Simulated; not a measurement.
One change: `CCc1ccccc1` becomes `C=COCc1ccccc1`.

PBE0-D4/def2-TZVP geometries, multiplicity 1. Each molecule was computed in one conformer, which needn't be the lowest.

```tsv
property	`CCc1ccccc1`
LUMO energy (PBE/def2-TZVPP) / eV	-1.05
HOMO energy (ωB97M-V/def2-TZVPP) / eV	-9.03
HOMO–LUMO gap (PBE0/def2-TZVPP) / eV	6.83
LUMO energy (PBE0/def2-TZVPP) / eV	-0.13
HOMO–LUMO gap (ωB97M-V/def2-TZVPP) / eV	10.90
HOMO–LUMO gap (B3LYP/def2-TZVPP) / eV	6.42
```

Task: What does the change do to each property? (Best estimate.)

Result: The calculation gave: 
| property | `C=COCc1ccccc1` | shift |
| --- | --- | --- |
| LUMO energy (PBE/def2-TZVPP) / eV | -1.44 | -0.39 |
| HOMO energy (ωB97M-V/def2-TZVPP) / eV | -8.77 | 0.26 |
| HOMO–LUMO gap (PBE0/def2-TZVPP) / eV | 6.01 | -0.82 |
| LUMO energy (PBE0/def2-TZVPP) / eV | -0.50 | -0.37 |
| HOMO–LUMO gap (ωB97M-V/def2-TZVPP) / eV | 10.28 | -0.62 |
| HOMO–LUMO gap (B3LYP/def2-TZVPP) / eV | 5.61 | -0.81 |

With PBE0 the HOMO rises by 0.45 eV and the LUMO falls by 0.37 eV, so the gap narrows by about 0.82 eV. PBE moves the HOMO by 0.69 eV and ωB97M-V by 0.26 eV.

B3LYP here is the variant with VWN-RPA as its local correlation; programs differ in this.

Positive LUMOs are unbound, so they and the gaps depend on the basis.

Wall times of runs on species here (18 to 20 atoms): PBE0-D4/def2-TZVPP single point (2 runs), 2.7 to 2.8 s each; PBE0-D4/def2-TZVP relaxation (2 runs), 16 to 21 s each. They ran on one NVIDIA H100 GPU, with 3 to 6 threads (processor not recorded). Some GPUs were shared, so the times are rough. The program was a development build.
